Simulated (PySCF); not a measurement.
**Debugging a PySCF script (Rn³⁺)**

```python
from pyscf import gto, scf

mol = gto.M(
    atom='Rn 0 0 0',
    basis='cc-pvtz-f13',
    charge=3,
    spin=3,
    verbose=3,
)
mf = scf.UHF(mol)
mf.kernel()
mf.analyze()
print('orbital energies (hartree):', [e[max(0, n-3):n+3].round(4) for e, n in zip(mf.mo_energy, mol.nelec)])
```

```bash
$ OMP_NUM_THREADS=1 python input.py
```

The log, shortened:

```
Traceback (most recent call last):
  File "pyscf/gto/basis/__init__.py", line 695, in load
    bse_obj = bse.basis_set_exchange.api.get_basis(
              ^^^^^^^^^^^^^^^^^^^^^^^^^^^^^^^^^^^^^
  File "basis_set_exchange/api.py", line 213, in get_basis
    bs_data = _get_basis_metadata(name, data_dir)
              ^^^^^^^^^^^^^^^^^^^^^^^^^^^^^^^^^^^
  File "basis_set_exchange/api.py", line 84, in _get_basis_metadata
    raise KeyError("Basis set {} does not exist".format(name))
KeyError: 'Basis set cc-pvtz-f13 does not exist'

During handling of the above exception, another exception occurred:

Traceback (most recent call last):
  File "input.py", line 3, in <module>
    mol = gto.M(
          ^^^^^^
  File "pyscf/gto/mole.py", line 119, in M
    mol.build(*args, **kwargs)
  File "pyscf/gto/mole.py", line 2563, in build
    self._basis = self.format_basis(_basis)
                  ^^^^^^^^^^^^^^^^^^^^^^^^^
  File "pyscf/gto/mole.py", line 458, in format_basis
    _basis = basis_converter(symb, atom_basis)
             ^^^^^^^^^^^^^^^^^^^^^^^^^^^^^^^^^
  File "pyscf/gto/mole.py", line 493, in converter
    _basis = load(raw_basis, _std_symbol_without_ghost(symb))
             ^^^^^^^^^^^^^^^^^^^^^^^^^^^^^^^^^^^^^^^^^^^^^^^^
  File "pyscf/gto/mole.py", line 486, in load
    _basis = basis.load(basis_name, symb)
             ^^^^^^^^^^^^^^^^^^^^^^^^^^^^
  File "pyscf/gto/basis/__init__.py", line 698, in load
    raise BasisNotFoundError(filename_or_basisname)
pyscf.lib.exceptions.BasisNotFoundError: cc-pvtz-f13
```

Problem. Which setting is at fault, why, and what does a mended input give?

Solution. The basis set (cc-pvtz-f13): PySCF finds no basis of that name for these elements; a set that covers every element, with its core potential where it needs one, cures it. With this edit
```diff
-     basis='cc-pvtz-f13',
- mf.analyze()
+     basis='sbkjc',
+     ecp={'Rn': 'sbkjc'},
+ mf.mulliken_pop()
+ mf.dip_moment()
```
the run finishes: E(SCF) = -12.587320 Eh, ⟨S²⟩ = 3.750.

No search for the lowest solution was made.
